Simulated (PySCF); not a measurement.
Species: C2H7O3Si (doublet state).
Numbering: `[OH:1][C:2]([OH:3])[CH2:4][O:5][SiH3:6]` (hydrogens: H7 on O1; H8 on O3; H9, H10 on C4; H11, H12, H13 on Si6)

Structure used (GFN2-xTB), in Å, numbered top down from 1:
```xyz
13
C2H7O3Si angstrom
O     -1.813   -0.222    1.075
C     -1.587    0.481   -0.088
O     -2.672    0.540   -0.926
C     -0.255    0.271   -0.763
O      0.657   -0.168    0.198
Si     2.271   -0.322    0.067
H     -0.945   -0.489    1.411
H     -3.448    0.295   -0.408
H     -0.343   -0.478   -1.571
H      0.081    1.207   -1.226
H      2.621   -1.298   -0.966
H      2.542   -0.779    1.421
H      2.887    0.963   -0.270
```

The hyperfine couplings belong to this conformer and change with its torsions.

Method used: PySCF 2.14.0, UKS B3LYP, pcH-1 on C H O Si, non-relativistic, mean-field spin-orbit, GIAO. One conformer (not necessarily the lowest) at the GFN2-xTB geometry, without solvent, vibrations or thermal averaging. The geometry wasn't refined by DFT: couplings that depend on bond lengths, twists or pyramidal angles can differ widely from those at the functional's own minimum. No stability test was run, so a lower SCF solution isn't excluded.

Problem. The isotropic 17O couplings, averaged over equivalent nuclei, are -39.1, +2.1 MHz. Assign them to O1/O3; O5.

Solution. 
```
 site  a_iso (MHz)  ρ(0) (bohr⁻³)         position  distance from C2 (Å)  spin population  largest |T| (MHz)
O1/O3        -39.1        +0.0646   1 bond from C2                  1.37            +0.09               49.6
   O5         +2.1        -0.0035  2 bonds from C2                  2.35             0.00                1.2
```

Problem. Match the computed a_iso(13C) values +304.1, +32.4 MHz with the sites C2; C4.

Solution. 
```tsv
site	a_iso (MHz)	ρ(0) (bohr⁻³)	position	distance from C2 (Å)	spin population	largest |T| (MHz)
C2	+304.1	+0.2705	largest spin population	0.00	+0.78	144.6
C4	+32.4	+0.0288	1 bond from C2	1.51	-0.04	7.7
```

Problem. The isotropic 1H couplings, averaged over equivalent nuclei, are +61.2, -7.5, +0.1 MHz. Assign them to H7/H8; H9/H10; H11/H12/H13.

Solution. 
| site | a_iso (MHz) | ρ(0) (bohr⁻³) | position | distance from C2 (Å) | bound to | spin population there | largest \|T\| (MHz) |
| --- | --- | --- | --- | --- | --- | --- | --- |
| H7/H8 | -7.5 | -0.0017 | β, 2 bonds from C2 | 1.90 | O1/O3 | +0.09 | 18.6 |
| H9/H10 | +61.2 | +0.0137 | β, 2 bonds from C2 | 2.15 | C4 | -0.04 | 9.8 |
| H11/H12/H13 | +0.1 | 0.0000 | 4 bonds from C2 | 4.58 | Si6 | 0.00 | 1.5 |

ρ(0) is the spin density at the nucleus and T the dipolar tensor; a_iso includes a spin–orbit part; entries for several nuclei are means. Largest spin populations (Mulliken): C2 (+0.78), O1 (+0.09), O3 (+0.08) and H9 (+0.07). No atom but C2 exceeds +0.15. The angles at C2 add up to 346.4°, so it is slightly pyramidal.

Nuclei that the bonding pattern makes equivalent are averaged, as if the motion that swaps them (rotation, inversion, ring flip) were fast. The 1H value of +61.2 MHz is a mean of couplings from 45.2 to 77.1 MHz in this one geometry, not an average over conformers. The 17O value of -39.1 MHz is a mean of couplings from -44.2 to -34.0 MHz in this one geometry, not an average over conformers.

The PySCF run behind this (13 atoms in its input) took 69 s of wall time on one thread of Arm Neoverse N1, with a peak memory of 0.87 GiB. The host was shared with other jobs.
